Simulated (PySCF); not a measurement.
C2H8FNSi, SMILES C[C@@H](N)[SiH2]F. Atoms are numbered in the order given.

```xyz
13

C      1.4818     1.2273     0.8175
C      0.8867     0.0274     0.0909
N      0.8107    -1.1182     0.9847
Si    -0.8729     0.4102    -0.4551
F     -1.5171    -0.9844    -1.0131
H      0.8989     1.4665     1.7208
H      2.5152     1.0149     1.1409
H      1.5210     2.1204     0.1740
H      1.4925    -0.1519    -0.8268
H      0.4312    -1.9301     0.5016
H      1.7372    -1.3796     1.3202
H     -1.7076     0.8760     0.6868
H     -0.8998     1.3999    -1.5719
```
Charge 0, spin multiplicity 1.

Coordinates come from a PBE0-D3(BJ)/def2-SVP optimisation. The structure was generated by enumeration; whether it is a known compound was not checked. Other conformers were not sampled.

These are PBE/def2-TZVP in PySCF values and carry that method's errors.

ESP charges are fitted to the potential on shells at 1.4 to 2.0 van der Waals radii. Atomic charges (e):

```json
[
 {"atom": "C1", "meta-Löwdin": "-0.35", "Mulliken": "-0.39", "Löwdin": "-0.32", "ESP fit": "-0.54", "IAO": "-0.43"},
 {"atom": "C2", "meta-Löwdin": "-0.21", "Mulliken": "-0.03", "Löwdin": "-0.49", "ESP fit": "0.26", "IAO": "-0.29"},
 {"atom": "N3", "meta-Löwdin": "-0.51", "Mulliken": "-0.50", "Löwdin": "-0.14", "ESP fit": "[?]", "IAO": "-0.58"},
 {"atom": "Si4", "meta-Löwdin": "0.89", "Mulliken": "0.45", "Löwdin": "0.21", "ESP fit": "[?]", "IAO": "1.05"},
 {"atom": "F5", "meta-Löwdin": "-0.49", "Mulliken": "-0.31", "Löwdin": "-0.01", "ESP fit": "-0.25", "IAO": "-0.53"},
 {"atom": "H6", "meta-Löwdin": "0.12", "Mulliken": "0.13", "Löwdin": "0.13", "ESP fit": "0.16", "IAO": "0.15"},
 {"atom": "H7", "meta-Löwdin": "0.11", "Mulliken": "0.11", "Löwdin": "0.12", "ESP fit": "0.16", "IAO": "0.14"},
 {"atom": "H8", "meta-Löwdin": "0.12", "Mulliken": "0.12", "Löwdin": "0.13", "ESP fit": "0.13", "IAO": "0.15"},
 {"atom": "H9", "meta-Löwdin": "0.09", "Mulliken": "0.08", "Löwdin": "0.14", "ESP fit": "[?]", "IAO": "0.12"},
 {"atom": "H10", "meta-Löwdin": "0.22", "Mulliken": "0.22", "Löwdin": "0.15", "ESP fit": "0.34", "IAO": "0.25"},
 {"atom": "H11", "meta-Löwdin": "0.22", "Mulliken": "0.20", "Löwdin": "0.15", "ESP fit": "0.35", "IAO": "0.25"},
 {"atom": "H12", "meta-Löwdin": "-0.10", "Mulliken": "-0.04", "Löwdin": "-0.03", "ESP fit": "[?]", "IAO": "-0.13"},
 {"atom": "H13", "meta-Löwdin": "-0.11", "Mulliken": "-0.05", "Löwdin": "-0.04", "ESP fit": "[?]", "IAO": "-0.14"}
]
```

Task: Some entries are withheld; supply them. (The exact figures need the calculation; the answer reports its results.)

Result: 
- N3, ESP fit: -0.87
- Si4, ESP fit: 0.40
- H9, ESP fit: 0.01
- H12, ESP fit: -0.06
- H13, ESP fit: -0.09

Task: Give the Mayer and Wiberg (Löwdin basis) orders of the bonds. (The exact figures need the calculation; the answer reports its results.)

Result: 
```tsv
bond	Mayer	Wiberg
C1–C2	0.97	1.28
C2–N3	0.95	1.43
C2–Si4	0.97	1.07
Si4–F5	1.09	1.70
C1–H6	0.97	0.90
C1–H7	0.95	0.89
C1–H8	0.96	0.89
C2–H9	0.92	0.81
N3–H10	0.92	0.94
N3–H11	0.92	0.94
Si4–H12	0.92	0.93
Si4–H13	0.92	0.93
```
